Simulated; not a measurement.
Input (CAM-B3LYP/def2-TZVPD):

Input:
```yaml
crystal:
  periodic: [false, false, false]
  atoms:
    - {symbol: Bi, position_ang: [-0.25936826, -0.14047736, 0.35475257]}
    - {symbol: Cl, position_ang: [-0.27877501, 1.98066989, -0.88423080]}
    - {symbol: Cl, position_ang: [1.54510241, -1.29480986, -0.84779644]}
basis:
  gaussian:
    orbitals: def2-TZVPD
hamiltonian:
  xc: {name: CAM-B3LYP}
magnetization: {spin_polarized: true, initial_magnetization: 1}
output: {forces: true}
```

Output:

```
WARN dft: RAYON_NUM_THREADS=1 ignored (pool sized by the plan → 1); use --threads N
Functional definition: CAM-B3LYP
integrals: 0.09 GiB planned
1029 factors; their error is unknown
integrals: 0.13 GiB planned
287 factors; integrals over basis functions are off by at most 4.6e-5 eV
mean field: 1.14 GiB planned
mean field evaluation 1: about -30887.1146 eV, gradient 1.6e1 eV
mean field evaluation 2: about -30886.4468 eV, gradient 2.2e1 eV
mean field evaluation 4: about -30888.7399 eV, gradient 5.1e-1 eV
mean field evaluation 8: about -30888.8576 eV, gradient 1.5e-1 eV
mean field evaluation 16: about -30888.8577 eV, gradient 3.4e-5 eV
mean field -30888.85769442 eV, -1135.1445830503 hartree, gradient 3.4e-5 eV, S^2 0.752872; 0 other end points of the search recorded, 0 dependent functions left out
the calculation of the forces begins
reference -30888.85781549 eV, -1135.1445874996 hartree; 29, 28 occupied and 119, 120 virtual orbitals, 1029 factors
Total energy: -30888.85781549 eV, -1135.1445874996 hartree
Atom 0 at    -0.259368    -0.140477     0.354753 Å, force     0.194572     0.105383    -0.266127 eV/Å
Atom 1 at    -0.278775     1.980670    -0.884231 Å, force     0.006814    -0.239643     0.135143 eV/Å
Atom 2 at     1.545102    -1.294810    -0.847796 Å, force    -0.201386     0.134261     0.130984 eV/Å
Dipole moment:    -0.456135    -0.247049     0.623881 e Å
```
